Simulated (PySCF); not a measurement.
C6H5, SMILES [c]1ccccc1 (connectivity only; charge and spin as stated), charge +1, multiplicity 1. Atoms are numbered in the order given.

```xyz
11

C      0.0000     0.0000     1.1976
C      0.0000     1.2745     0.8205
C      0.0000     1.2165    -0.6146
C      0.0000     0.0000    -1.3008
C      0.0000    -1.2165    -0.6146
C      0.0000    -1.2745     0.8205
H      0.0000     2.2006     1.3989
H      0.0000     2.1837    -1.1288
H      0.0000     0.0000    -2.3924
H      0.0000    -2.1837    -1.1288
H      0.0000    -2.2006     1.3989
```
Charge +1, spin multiplicity 1.

Coordinates come from a B3LYP-D3(BJ)/def2-SVP optimisation. The spin state was assumed, not searched. The isomer is the one that the SMILES or the coordinates give; other isomers of the formula were not compared.

Method: PBE/def2-TZVP (PySCF).

Atomic charges (e):

| atom | Mulliken | meta-Löwdin | IAO |
|---|---|---|---|
| C1 | 0.31 | 0.35 | 0.36 |
| C2 | -0.13 | ? | -0.15 |
| C3 | 0.03 | ? | -0.07 |
| C4 | -0.19 | ? | -0.12 |
| C5 | 0.03 | ? | -0.07 |
| C6 | -0.13 | ? | -0.15 |
| H7 | 0.24 | 0.23 | 0.26 |
| H8 | 0.20 | 0.19 | 0.23 |
| H9 | 0.19 | 0.18 | 0.22 |
| H10 | 0.20 | 0.19 | 0.23 |
| H11 | 0.24 | 0.23 | 0.26 |

Question: What belongs in the gaps? (Estimate from the structure and the level; the computed values follow.)

Answer: 
- C2, meta-Löwdin: -0.11
- C3, meta-Löwdin: -0.03
- C4, meta-Löwdin: -0.09
- C5, meta-Löwdin: -0.03
- C6, meta-Löwdin: -0.11

Computed Mayer and Wiberg (Löwdin basis) orders of the bonds:
| bond | Mayer | Wiberg |
|---|---|---|
| C1–C2 | 1.60 | 1.74 |
| C2–C3 | 1.24 | 1.41 |
| C3–C4 | 1.45 | 1.58 |
| C4–C5 | 1.45 | 1.58 |
| C1–C6 | 1.60 | 1.74 |
| C5–C6 | 1.24 | 1.41 |
| C2–H7 | 0.89 | 0.79 |
| C3–H8 | 0.90 | 0.79 |
| C4–H9 | 0.92 | 0.80 |
| C5–H10 | 0.90 | 0.79 |
| C6–H11 | 0.89 | 0.79 |
